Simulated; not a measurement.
Values are calculated unless marked as measured or tabulated.
Problem. The table gives one normalised radial function P(r) = r R(r) of Fr46+ in [Kr] 4d5 (r in bohr). Code: a radial shooting solver on a logarithmic mesh with Libxc functionals. Model: scalar-relativistic Kohn-Sham, PBE, spin-polarised, spherical densities, finite nucleus; open shells are filled with parallel spins first (spin-orbit coupling, left out, can overturn this in heavy ions); Fermi nuclear charge, rms radius 5.6951 fm.

| r | P |
|---|---|
| 0.00134 | 0.0002 |
| 0.001921 | 0.0005 |
| 0.002731 | 0.0012 |
| 0.003914 | 0.0030 |
| 0.00561 | 0.0078 |
| 0.008042 | 0.0201 |
| 0.01153 | 0.0504 |
| 0.01652 | 0.1225 |
| 0.02368 | 0.2830 |
| 0.03367 | 0.5967 |
| 0.04826 | 1.1506 |
| 0.06917 | 1.9093 |
| 0.09915 | 2.5759 |
| 0.1421 | 2.6161 |
| 0.2037 | 1.7972 |
| 0.292 | 0.7200 |
| 0.4151 | 0.1427 |
| 0.595 | 0.0096 |
| 0.8529 | 0.0001 |

Which n and l does it have? It may be an empty orbital.

Solution. n = 3, l = 2: the number of nodes gives n - l - 1 = 0, the rise at small r (about r^(l+1), flatter next to the nucleus through relativity) gives l, and the extent must fit the shell. The curve is that of 3d down; the table hardly tells the two spins apart. 3d down: eigenvalue -5177.4 eV, 0 radial nodes, <r> = 0.146 bohr, 90 % of the charge inside 0.225 bohr.

The run behind this took 0.19 s (wall time) on one thread (processor not recorded).
